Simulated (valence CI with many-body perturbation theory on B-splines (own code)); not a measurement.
## Energy levels of Fr⁷³⁺

Computed by configuration interaction combined with many-body perturbation theory (CI+MBPT): four valence electrons over a frozen Dirac-Fock core [Ne], radial functions for each j: 11 s, 11 p, 9 d, 7 f, 5 g, 2 h, 1 i, with the one-electron correlation potential Σ1 (screened to all orders), the two-electron term Σ2, the three-electron term Σ3, Breit, model QED; selected single and double excitations, second order for the rest (own B-spline code, finite nucleus).

The last digits are not significant, and no measured levels were compared; by estimate large intervals hold to a few tenths of a per cent, small ones and those within an open d or f shell to about a per cent.

Levels 46 to 75 of 75, with energies above the lowest level, (3s^2 3p1/2^2) J=0. "Leading %" is the weight of the configuration and term that name the level; weights of strongly mixed levels are sums over their largest components and can fall short. In the jj column 3d3/2^4 stands for four electrons in 3d with j = 3/2. Lifetimes count E1, E2, E3, M1 and M2 decay at the calculated energies, and are blank where another channel may lead or the interval is too uncertain; long ones can be off by a factor of two.

```
No.  Configuration  Term  J  E (× 10³ cm⁻¹)  Leading %                    Leading jj  Lifetime      g
 46        3s2 3d2    3F  2           17530         43           3s^2 3d3/2^2 (61 %)   34.6 fs  0.847
 47      3s 3p2 3d    5D  4           17677         46   3s 3p1/2 3p3/2 3d5/2 (99 %)   22.2 ps  1.373
 48        3s2 3d2    3P  0           17780         44           3s^2 3d3/2^2 (67 %)   31.3 fs       
 49      3s 3p2 3d    3P  2           17886         34   3s 3p1/2 3p3/2 3d5/2 (97 %)    592 fs  1.346
 50      3s 3p2 3d    3G  5           17904         63  3s 3p1/2 3p3/2 3d5/2 (100 %)   30.0 ps  1.255
 51      3s 3p2 3d    3F  3           17977         40   3s 3p1/2 3p3/2 3d5/2 (98 %)    985 fs  1.295
 52      3s 3p2 3d    3D  3           18083         61   3s 3p1/2 3p3/2 3d5/2 (97 %)    580 fs  1.278
 53      3s 3p2 3d    3P  1           18097         35   3s 3p1/2 3p3/2 3d5/2 (98 %)    911 fs  1.159
 54      3s 3p2 3d    3F  4           18121         42   3s 3p1/2 3p3/2 3d5/2 (95 %)    966 fs  1.167
 55      3s 3p2 3d    1D  2           18157         34   3s 3p1/2 3p3/2 3d5/2 (94 %)    347 fs  1.108
 56      3s 3p2 3d    3D  3           18227         35   3s 3p1/2 3p3/2 3d5/2 (89 %)    138 fs  1.182
 57      3s 3p2 3d    3F  4           18255         52   3s 3p1/2 3p3/2 3d5/2 (88 %)    219 fs  1.145
 58      3s 3p2 3d    3D  1           18280         35   3s 3p1/2 3p3/2 3d5/2 (89 %)    321 fs  0.975
 59      3s 3p2 3d    3S  1           18402         26   3s 3p1/2 3p3/2 3d5/2 (91 %)    425 fs  1.281
 60      3s 3p2 3d    1F  3           18411         36   3s 3p1/2 3p3/2 3d5/2 (84 %)    142 fs  1.095
 61      3s 3p2 3d    3D  2           18413         17   3s 3p1/2 3p3/2 3d5/2 (77 %)    294 fs  1.168
 62      3s 3p2 3d    3P  0           18428         50   3s 3p1/2 3p3/2 3d5/2 (92 %)    362 fs       
 63      3s 3p 3d2   5G°  2           18447         18    3p1/2^2 3p3/2 3d3/2 (52 %)   1.32 ps  0.849
 64      3s 3p2 3d    3D  2           18507         33   3s 3p1/2 3p3/2 3d5/2 (97 %)   83.3 fs  1.163
 65         3p3 3d   3P°  0           18598         50    3p1/2^2 3p3/2 3d3/2 (77 %)    487 fs       
 66         3p3 3d   3F°  3           18655         19    3p1/2^2 3p3/2 3d3/2 (71 %)    347 fs  1.029
 67         3p3 3d   3D°  1           18665         32    3p1/2^2 3p3/2 3d3/2 (88 %)    276 fs  1.047
 68      3s 3p 3d2   5G°  2           18671         37       3s 3p1/2 3d3/2^2 (64 %)    223 fs  0.689
 69        3s2 3d2    3F  3           18796         71       3s^2 3d3/2 3d5/2 (71 %)   58.1 fs  1.070
 70      3s 3p 3d2   5G°  3           18824         18       3s 3p1/2 3d3/2^2 (72 %)    136 fs  1.000
 71        3s2 3d2    1G  4           18889         63       3s^2 3d3/2 3d5/2 (84 %)   73.0 fs  1.056
 72        3s2 3d2    3P  2           18897         38       3s^2 3d3/2 3d5/2 (75 %)   56.5 fs  1.160
 73        3s2 3d2    3P  1           18941         80       3s^2 3d3/2 3d5/2 (80 %)   58.7 fs  1.468
 74      3s 3p 3d2   5D°  0           19114         39       3s 3p1/2 3d3/2^2 (77 %)   68.5 fs       
 75      3s 3p 3d2   3D°  1           19130         39       3s 3p1/2 3d3/2^2 (96 %)   66.6 fs  0.588
```

Time and hardware: the run behind this needed 3.2 min (wall time) on one thread of Arm Neoverse V2. The host was shared with other jobs.
